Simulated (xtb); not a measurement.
C4H10N, charge -1, singlet, at a GFN2-xTB geometry (a state made from the parent by changing its charge). Base run: GFN1-xTB in xtb.

The xtb input:
```
$ xtb mol.xyz --gfn 1 --chrg -1 --uhf 0 --json

# file mol.xyz
15

C      0.15440804     1.18134810    -0.96239421
C      0.06778633     0.03155092     0.15198569
C      0.56023097    -1.27711939    -0.63303642
C     -1.43442923    -0.17806727     0.43828225
N      0.71118369     0.29712686     1.34158682
H     -0.42593634     0.94049952    -1.85776302
H     -0.21990730     2.11265907    -0.53884290
H      1.19501760     1.33253437    -1.25114456
H      0.48167996    -2.13754304     0.03055132
H     -0.02804130    -1.46994095    -1.53483936
H      1.60655609    -1.16055783    -0.91714815
H     -1.55664959    -1.00502235     1.13476618
H     -1.84095740     0.71730888     0.90402763
H     -1.99577242    -0.39299557    -0.47436745
H      1.71774819     0.43689573     1.14462862
```

Each row names what was changed in the base input (with any setting that the change needs).

```json
[
 {"change": "base", "ΔE vs base (eV)": "0.00", "SCF cycles": "10"},
 {"change": "charge = -2; multiplicity = 2", "ΔE vs base (eV)": "4.47", "SCF cycles": "26"},
 {"change": "charge = 0; multiplicity = 4", "ΔE vs base (eV)": "15.09", "SCF cycles": "21"},
 {"change": "charge = -1; multiplicity = 5", "ΔE vs base (eV)": "14.31", "SCF cycles": "18"},
 {"change": "charge = 1; multiplicity = 1", "ΔE vs base (eV)": "20.43", "SCF cycles": "12"},
 {"change": "charge = -1; multiplicity = 3", "ΔE vs base (eV)": "5.54", "SCF cycles": "21"},
 {"change": "charge = 0; multiplicity = 2", "ΔE vs base (eV)": "6.30", "SCF cycles": "9"}
]
```

All states are at the same geometry, so the differences are vertical. In GFN-xTB differences between charges lack an empirical shift and aren't ionisation energies, and spin states lack spin polarisation.
